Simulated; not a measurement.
Reactions of GeH₇NSi, SMILES `N[SiH2][GeH3]`.

Isolated molecules relaxed with PBE0-D4/def2-TZVP; ΔE leaves out vibrations. CBS: MP2 limit from def2 TZ/QZ plus the TZ coupled-cluster correction, frozen cores. This one scheme is used for every species, atoms too. Functionals use def2-TZVPP. Open shells (•) are unrestricted, without spin–orbit coupling. Spin–orbit coupling would lower the free atoms: a little for Si; clearly for Ge. def2 core potentials past Kr. For Ge, In outer-core shells are correlated without core-valence functions, so the limit isn't a true one: a few kJ/mol of doubt a bond, and 10 to 20 or more in all where bonds break to atoms. Scalar relativity is left out up to krypton. One conformer a species, not always the lowest. Close contacts that the SMILES don't draw, and that count in the energies: In···N 2.39 Å in `N[SiH2][NH][InH2]`.

| reaction | CCSD(T)/CBS(def2) (kJ/mol) |
| --- | --- |
| `N[SiH2][GeH3]` + `[SiH3][SiH2][GeH3]` → `[GeH3][SiH2][SiH2][SiH2][GeH3]` + NH₃ | 17 |
| `N[SiH2][GeH3]` + `[OH][GeH2][F]` → `[F][GeH2][O][GeH3]` + `N[SiH3]` | ? |
| `N[SiH2][GeH3]` + `OCS` → `OC[S][GeH3]` + `N[SiH3]` | -36 |
| `N[SiH2][GeH3]` + H–F → `F[SiH2][GeH3]` + NH₃ | -80 |
| `N[SiH2][GeH3]` → GeH₄ + `N[SiH]` | 166 |
| `N[SiH2][GeH3]` → Ge• + 7 H• + N• + Si• | ? |
| `N[SiH2][GeH3]` + `C=N` → `C=N[SiH2][GeH3]` + NH₃ | ? |
| `N[SiH2][GeH3]` + `[OH][GeH3]` → `N[SiH2][O][GeH3]` + GeH₄ | -113 |
| `N[SiH2][GeH3]` + `BO` → `BO[SiH2]N` + GeH₄ | -94 |
| `N[SiH2][GeH3]` + `[NH2][InH2]` → `N[SiH2][NH][InH2]` + GeH₄ | -91 |

Problem. Fill in the missing values. (An estimate is asked.)

Solution. The program gave: `N[SiH2][GeH3]` + `[OH][GeH2][F]` → `[F][GeH2][O][GeH3]` + `N[SiH3]`: -19.0 kJ/mol; `N[SiH2][GeH3]` → Ge• + 7 H• + N• + Si•: +2958.2 kJ/mol; `N[SiH2][GeH3]` + `C=N` → `C=N[SiH2][GeH3]` + NH₃: +5.9 kJ/mol.

Largest T1 diagnostic: 0.016, for `[NH2][InH2]`.

Wall times of runs on species here (2 to 17 atoms): PBE0-D4/def2-TZVPP single point (21 runs), 0.15 to 5.5 s each on 2 to 4 threads, plus one NVIDIA H100 GPU for one of the runs; PBE0-D4/def2-TZVP vibrational analysis (16 runs), 1.2 s to 4.5 min each on 2 to 4 threads. They ran on various AMD EPYC, Arm Neoverse and Intel Xeon processors (where recorded). Some hosts and some GPUs were shared, so the times are rough. The program was a development build.
